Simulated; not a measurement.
Total energies of HfCp(SMe)3 (C₈H₁₄HfS₃) from the program at PBE0-D4/def2-TZVP, gas phase (1 Eh = 27.2114 eV = 2625.5 kJ/mol). The reference geometry is relaxed at r2SCAN-D4/def2-SVP.

```tsv
state	geometry	energy (Eh)
charge 0 singlet	reference	-1555.41084
charge 1 doublet	reference	-1555.11388
charge 1 doublet	relaxed at r2SCAN-D4/def2-SVP	-1555.13731
free Hf atom (triplet)	–	-47.84253
free C atom (triplet)	–	-37.80537
free H atom (doublet)	–	-0.50104
free S atom (triplet)	–	-397.97371
```

In the def2 sets Hf takes a core potential; there is no spin–orbit coupling. Single mean-field runs in def2-TZVP are fitted with def2-universal-jkfit.

(1) Work out the vertical ionisation energy to the doublet.

(2) How much does the charge 1 doublet relax, and what is the adiabatic ionisation energy?

(3) What is the binding energy per atom against free atoms?

(1) E(charge 1 doublet) − E(charge 0 singlet) = -1555.11388 − (-1555.41084) = 0.29696 Eh = 8.08 eV. For comparison, −ε of the highest occupied level is 6.61 eV at this level, 1.47 eV less.

(2) Relaxation: -1555.11388 − (-1555.13731) = 0.02343 Eh = 0.64 eV. Adiabatic ionisation energy: 0.27353 Eh = 7.44 eV, without zero-point energy. 

(3) Atoms: 1 × (-47.84253) + 8 × (-37.80537) + 14 × (-0.50104) + 3 × (-397.97371) = -1551.22118 Eh. Binding: -1551.22118 − (-1555.41084) = 4.18966 Eh = 114.01 eV, or 4.38 eV for each of 26 atoms (no zero-point energy, no counterpoise term).

Run times: 3 timed runs behind this (PBE0-D4/def2-TZVP single point; inputs of 26 atoms) needed 5.5 to 16 s of wall time each, on one NVIDIA H100 GPU, with 2 threads of AMD EPYC 7R13. Launch command: `dft run in.yaml --threads 2 --pin off --events-out ev --progress --plain --max-ram 31744MiB --backend cuda --devices 0, --max-vram 18GiB`. The hosts and some GPUs were shared, and the program was a development build.
